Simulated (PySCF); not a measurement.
Cl2Ni, run as a closed-shell singlet (an excited state, since the molecule's ground state is a triplet; this single determinant fills the Ni 3dxz and 3dyz orbitals unequally, so its density breaks the linear molecule's axial symmetry), geometry from GFN2-xTB of the parent state (such geometries of metal compounds can be far from the true shape).

Here is a job for PySCF.
```python
from pyscf import gto, scf, dft

mol = gto.M(
    atom='''
Ni    0.00000000    0.00000000    0.00000000
Cl    0.00000000    0.00000000    1.93482584
Cl   -0.00000000   -0.00000000   -1.93482584
''',
    basis='6-31g*',
    verbose=4,
)

mf = dft.RKS(mol)
mf.xc = 'pbe0'
mf.kernel()
mf.analyze()
```

**Question.** What does this run give for the nuclear repulsion energy, HOMO-LUMO gap, total energy, dipole moment, HOMO energy?

**Answer.** 
```yaml
nuclear_repulsion_energy: 299.8941 Eh
HOMO-LUMO gap: 2.75 eV
total_energy: -2427.8966 Eh
dipole_moment: 0.00 D
HOMO energy: -7.89 eV
```
